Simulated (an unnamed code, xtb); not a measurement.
## C2H7ClSi: which of two isomers lies lower

We compare I, `C[SiH](C)Cl`, a singlet, with II, `CC[SiH2]Cl`, a singlet. Both are isolated molecules in the gas phase, relaxed with r2SCAN-D4/def2-SVP; the shapes shown needn't be the lowest conformers.

I (Å):

| atom | x (Å) | y (Å) | z (Å) |
| --- | --- | --- | --- |
| C | -0.2877 | -0.1423 | 2.0099 |
| C | 1.3884 | -1.1388 | -0.3994 |
| Cl | -1.7939 | -1.5533 | -0.4480 |
| Si | -0.0642 | -1.4782 | 0.7242 |
| H | -1.1686 | -0.3399 | 2.6403 |
| H | 0.5965 | -0.0843 | 2.6665 |
| H | -0.4248 | 0.8408 | 1.5319 |
| H | 0.0724 | -2.8155 | 1.3723 |
| H | 2.3275 | -1.1131 | 0.1782 |
| H | 1.2712 | -0.1678 | -0.9067 |
| H | 1.4842 | -1.9171 | -1.1723 |

II (Å):

```xyz
11

C    -0.4372   -0.0369    1.5094
C    -0.7718    0.2335    0.0386
Cl   -1.3600   -0.8411   -2.9552
Si   -0.9013   -1.3315   -0.9852
H     0.5272   -0.5596    1.6188
H    -1.2060   -0.6605    1.9944
H    -0.3671    0.9002    2.0842
H    -1.7272    0.7802   -0.0541
H    -0.0075    0.8815   -0.4268
H     0.3896   -2.0791   -0.9864
H    -1.9820   -2.2210   -0.4695
```

Runs give these differences E(II) − E(I): GFN2-xTB −4.3 kcal/mol; HF/STO-3G +13.3 kcal/mol (at GFN2-xTB geometries); r2SCAN-D4/def2-SVP//GFN2-xTB +14.1 kcal/mol.

Q: Estimate which is lower in electronic energy at CCSD(T)/def2-SVP + ΔMP2/def2-TZVPP, and by roughly how much.

A: The CCSD(T)/def2-SVP + ΔMP2/def2-TZVPP calculation puts structure I lower, by 14.0 kcal/mol.

The same difference at several levels:

```csv
level,geometry,E(II) − E(I) (kcal/mol),departure from the last row (kcal/mol),"job, with rough time for the two"
GFN2-xTB,GFN2-xTB,−4.3,−18.3,optimisation
HF/STO-3G,GFN2-xTB,+13.3,−0.7,"single point, 2.1 s"
r2SCAN-D4/def2-SVP//GFN2-xTB,GFN2-xTB,+14.1,+0.1,"single point, 12 s"
r2SCAN-D4/def2-SVP,r2SCAN-D4/def2-SVP,+14.0,0.0,"optimisation, 87 s"
HF/def2-SVP,r2SCAN-D4/def2-SVP,+12.2,−1.8,part of the CCSD(T) run
MP2/def2-SVP,r2SCAN-D4/def2-SVP,+12.2,−1.8,part of the CCSD(T) run
CCSD(T)/def2-SVP,r2SCAN-D4/def2-SVP,+11.3,−2.7,single point
CCSD(T)/def2-SVP + ΔMP2/def2-TZVPP,r2SCAN-D4/def2-SVP,+14.0,,"single point, 73 s"
```

As drawn, II has 1 C–C, 1 Si–H in place of 1 C–Si, 1 C–H.

GFN2-xTB puts the two in the other order. The largest departure from CCSD(T)/def2-SVP + ΔMP2/def2-TZVPP is that of GFN2-xTB, 18.3 kcal/mol. The last row adds to CCSD(T) the change of the MP2 difference between the two basis sets, here +2.7 kcal/mol.

With harmonic frequencies from r2SCAN-D4/def2-SVP (ideal gas, rigid rotor, one conformer each, 298.15 K, 1 atm): the zero-point term adds +0.1 kcal/mol; ΔH is +13.9 and ΔG +14.1 kcal/mol.

The correlated steps freeze 12 core orbitals. Run with the unnamed code, xtb 6.7.1; the last row on 2 threads of AMD EPYC (Zen 3) on a shared host.
